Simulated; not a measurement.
Start from `O=C=[N][SnH]([F])[F]` and change one atom or group to get `O=C=[N][Sn]([F])([F])[F]`.

PBE0-D4/def2-TZVP geometries, multiplicity 1. Each molecule was computed in one conformer, which needn't be the lowest.

Elements past krypton have def2 core potentials.

```tsv
property	`O=C=[N][SnH]([F])[F]`
LUMO energy (PBE0/def2-TZVPP) / eV	-1.93
LUMO energy (PBE/def2-TZVPP) / eV	-2.92
size of the dipole moment (ωB97M-V/def2-TZVPP) / D	3.45
size of the dipole moment (B3LYP/def2-TZVPP) / D	3.46
HOMO energy (ωB97M-V/def2-TZVPP) / eV	-11.51
HOMO–LUMO gap (B3LYP/def2-TZVPP) / eV	6.69
```

(1) Give the same properties after the change, and the shifts. (An estimate is asked.)

Answers

(1) Computed: 
```json
{"property": "LUMO energy (PBE0/def2-TZVPP) / eV", "`O=C=[N][Sn]([F])([F])[F]`": "-3.18", "shift": "-1.25"}
{"property": "LUMO energy (PBE/def2-TZVPP) / eV", "`O=C=[N][Sn]([F])([F])[F]`": "-4.16", "shift": "-1.24"}
{"property": "size of the dipole moment (ωB97M-V/def2-TZVPP) / D", "`O=C=[N][Sn]([F])([F])[F]`": "0.76", "shift": "-2.69"}
{"property": "size of the dipole moment (B3LYP/def2-TZVPP) / D", "`O=C=[N][Sn]([F])([F])[F]`": "0.78", "shift": "-2.68"}
{"property": "HOMO energy (ωB97M-V/def2-TZVPP) / eV", "`O=C=[N][Sn]([F])([F])[F]`": "-12.12", "shift": "-0.61"}
{"property": "HOMO–LUMO gap (B3LYP/def2-TZVPP) / eV", "`O=C=[N][Sn]([F])([F])[F]`": "6.05", "shift": "-0.64"}
```

With PBE0 the HOMO falls by 0.61 eV and the LUMO falls by 1.25 eV, so the gap narrows by about 0.64 eV. PBE moves the HOMO by -0.57 eV and ωB97M-V by -0.61 eV. Dipoles are sizes alone; their direction can turn.

B3LYP here is the variant with VWN-RPA as its local correlation; programs differ in this.

Positive LUMOs are unbound, so they and the gaps depend on the basis.

Wall times of runs on species here (7 atoms): PBE0-D4/def2-TZVPP single point (2 runs), 2.8 to 3.5 s each on 2 to 4 threads; B97M-V/def2-TZVPP single point (2 runs), 7.5 s each on 2 to 4 threads; PBE0-D4/def2-TZVP relaxation (2 runs), 12 to 32 s each on 2 to 4 threads, plus one NVIDIA H100 GPU for one of the runs; PBE0-D4/def2-TZVP vibrational analysis (2 runs), 57 s to 2.2 min each on 2 to 4 threads, plus one NVIDIA H100 GPU for one of the runs. They ran on AMD EPYC 7R13 or Arm Neoverse V2. The hosts and some GPUs were shared, and the program was a development build.
